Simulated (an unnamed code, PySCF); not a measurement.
C3H10S3Si (SMILES CS[SiH](SC)SC), singlet, geometry from GFN2-xTB. Base run: CASSCF(2,4)/STO-3G (PySCF).

Here is a job for PySCF.
```python
from pyscf import gto, scf, mcscf
import numpy

mol = gto.M(
    atom='''
Si    0.180534    0.038905   -0.459693
S    -1.607651    1.205952   -0.324190
C    -0.894057    2.860791   -0.107716
S    -0.247270   -2.019619   -0.062920
C    -1.845232   -2.182996   -0.908138
S     1.646841    0.768826    0.916943
C     2.737982   -0.678077    1.019182
H     0.713386    0.153734   -1.816489
H    -0.399569    3.163008   -1.024862
H    -1.721658    3.527356    0.109860
H    -0.191617    2.845500    0.718842
H    -1.696285   -2.101907   -1.979701
H    -2.228487   -3.165816   -0.655646
H    -2.520360   -1.410347   -0.555903
H     3.455626   -0.468109    1.804976
H     3.247900   -0.812835    0.071114
H     2.150708   -1.556107    1.266218
''',
    basis='sto-3g',
    charge=0,
    spin=0,
    verbose=4,
)

mf = scf.RHF(mol)
mf.kernel()
mc = mcscf.CASSCF(mf, 4, 2)
mc.fix_spin_(ss=0.0)
mc.kernel()
occ = numpy.linalg.eigvalsh(mc.fcisolver.make_rdm1(mc.ci, mc.ncas, mc.nelecas))[::-1]
ss = mc.fcisolver.spin_square(mc.ci, mc.ncas, mc.nelecas)[0]
print('natural occupations', occ.round(4), ' <S^2>', round(ss, 4))
```

Programs used: unnamed code, PySCF; a row that names a program was run with it.

Each row names what was changed in the base input (with any setting that the change needs).

| change | ΔE vs base (kcal/mol) | natural occupations | <S^2> of the state |
|---|---|---|---|
| base | 0.000 | 1.98 0.02 0.00 0.00 | 0.00 |
| code = unnamed; correction = SC-NEVPT2, all electrons | -158.7 | - | - |
| solver = newton | 4.26 | 1.99 0.01 0.00 0.00 | 0.00 |
| correction = SC-NEVPT2 | ? | 1.98 0.02 0.00 0.00 | 0.00 |
| active space = 8 electrons, 9 orbitals | ? | ? | 0.00 |
| fix_spin_ = off | 0.000 | 1.98 0.02 0.00 0.00 | 0.00 |
| orbitals = fixed (CASCI) | 7.67 | 2.00 0.00 0.00 0.00 | 0.00 |
| code = unnamed | ? | - | - |
| active space = 8 electrons, 6 orbitals | -9.53 | 2.00 2.00 1.98 1.97 0.03 0.02 | 0.00 |
| state_average = 2 states | 11.14 | - | - |
| active space = 6 electrons, 5 orbitals | -8.96 | 2.00 1.98 1.97 0.03 0.02 | 0.00 |

**Question.** Some entries are withheld; supply them.

**Answer.** 
- correction = SC-NEVPT2, ΔE vs base (kcal/mol): -158.1
- active space = 8 electrons, 9 orbitals, ΔE vs base (kcal/mol): -31.45
- active space = 8 electrons, 9 orbitals, natural occupations: 1.98 1.97 1.97 1.97 0.03 0.03 0.02 0.02 0.00
- code = unnamed, ΔE vs base (kcal/mol): -3.61

Active orbitals are taken around the Fermi level unless the row says otherwise; CASSCF can end in different local minima, and two programs can end on different orbitals. State-averaged rows give the lowest state.

The unnamed code warned in this series: other orbitals give a lower active-space energy.
